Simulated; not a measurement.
Results of a calculation; reference values are marked as such.
Rh2+, 43 electrons, occupied as [Kr] 4d6.5 5p0.5 (fractional occupations, a model configuration).

Code: a radial shooting solver on a logarithmic mesh with Libxc functionals. Model: Dirac Kohn-Sham, B86b exchange with PBE correlation, spin-unpolarised, spherical densities, finite nucleus; open shells are shared between the two j in proportion to 2j + 1; Fermi nuclear charge, rms radius 4.4945 fm.

Energy parts (eV):
part                       energy
total                 -130188.300
kinetic                135725.210
electron-nucleus      -314145.196
Hartree                 52004.886
exchange-correlation    -3773.201

Orbitals (lengths in bohr, moments of r in powers of bohr; r(max) is where P^2 peaks):
orbital      occ.  eigenvalue (eV)   r(max)      <r^4>
1s1/2           2        -23052.80  0.02117  5.365e-06
2s1/2           2        -3362.229   0.1199  0.0009675
2p1/2           2        -3114.782  0.09293  0.0006350
2p3/2           4        -2970.130  0.09701  0.0007232
3s1/2           2        -620.8953   0.3516    0.04691
3p1/2           2        -524.0415   0.3382    0.04723
3p3/2           4        -499.1546   0.3479    0.05248
3d3/2           4        -327.7191   0.2898    0.04994
3d5/2           6        -322.8110   0.2926    0.05165
4s1/2           2        -106.3775   0.8806      1.743
4p1/2           2         -76.7999   0.9256      2.496
4p3/2           4         -72.8280   0.9499      2.790
4d3/2         2.6         -28.4311    1.115      10.31
4d5/2         3.9         -27.9676    1.125      10.76
5s1/2           0         -20.9080    2.315      89.00
5p1/2    0.166667         -15.0617    2.715      179.5
5p3/2    0.333333         -14.6549    2.787      196.5
5d3/2           0          -7.7237    4.247      997.7
5d5/2           0          -7.6834    4.275       1018

The highest occupied level is 5p3/2 at -14.655 eV. The configuration is held as typed, so some empty levels lie below it. Summed over all electrons, <r^2> = 34.35 bohr^2, which gives a Langevin (diamagnetic) susceptibility term of -27.2 x 10^-6 cm^3/mol. The density falls to 0.001 e/bohr^3 at r = 3.79 bohr.

Time and hardware: the run behind this took 0.19 s of wall time on one thread (processor not recorded).
